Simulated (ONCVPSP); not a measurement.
## How hard is this U ONCV potential?

U (Z = 92), optimised norm-conserving Vanderbilt (ONCV), made with ONCVPSP 4.0.1 (PBEsol, scalar-relativistic). Core [Xe] 4f14, reference 5d10 5f3 6s2 6p6 6d1 7s1 (charge +1). Waves: 6s+7s: rc 2.65 bohr, ncon 4, nbas 7, qcut 4.8 1/bohr, 3 projectors, debl 3 Ha; 6p: rc 2.65 bohr, ncon 3, nbas 6, qcut 6 1/bohr, 2 projectors, debl 2.2 Ha; 5d+6d: rc 1.40 bohr, ncon 4, nbas 8, qcut 9.1 1/bohr, 2 projectors; 5f: rc 1.70 bohr, ncon 4, nbas 8, qcut 11.4 1/bohr, 3 projectors, debl 3.4 Ha. Local part: polynomial inside 0.90 bohr (lpopt 4, dvloc0 0 Ha). Core correction: Teter function, fcfact 3.75, rcfact 1.5.

Question: For each optimised wave give the share of its norm inside rc, the residual kinetic energy above qcut (Ha) and the cutoffs (Ha) for errors of 10, 1, 0.1 and 0.01 mHa per electron.

Answer:

```csv
wave,norm inside rc,residual KE,10 mHa,1 mHa,0.1 mHa,0.01 mHa
6s,0.983,9.7e-07,4.5,7.2,8.9,10.4
7s,0.161,7.0e-06,3.4,7.7,9.6,11.7
s projector 3,0.097,4.3e-04,8.1,10.7,17.2,29.3
6p,0.908,5.4e-08,4.0,9.5,12.0,13.9
p projector 2,0.196,1.0e-07,6.5,11.2,13.7,15.5
5d,0.941,2.3e-04,32.5,37.9,55.1,120.0
6d,0.045,6.7e-05,27.2,34.7,40.7,59.6
5f,0.710,2.4e-08,36.1,43.8,50.1,55.4
f projector 2,0.130,2.6e-07,37.9,46.6,53.1,58.3
f projector 3,0.085,2.5e-06,41.2,50.1,56.9,62.1
```

The occupied waves need 44 Ha and 55 Ha for 1 and 0.1 mHa. Note: ghosts flagged at negative energy: s at -169.8 eV, p at -109.5 eV; no localised positive-energy state flagged. A true bound ghost makes a file unfit for plane-wave use. 1 of 4 tests not solved or not reliable.

Time and hardware: the ONCVPSP run behind this took 6.4 s on one thread (processor not recorded).
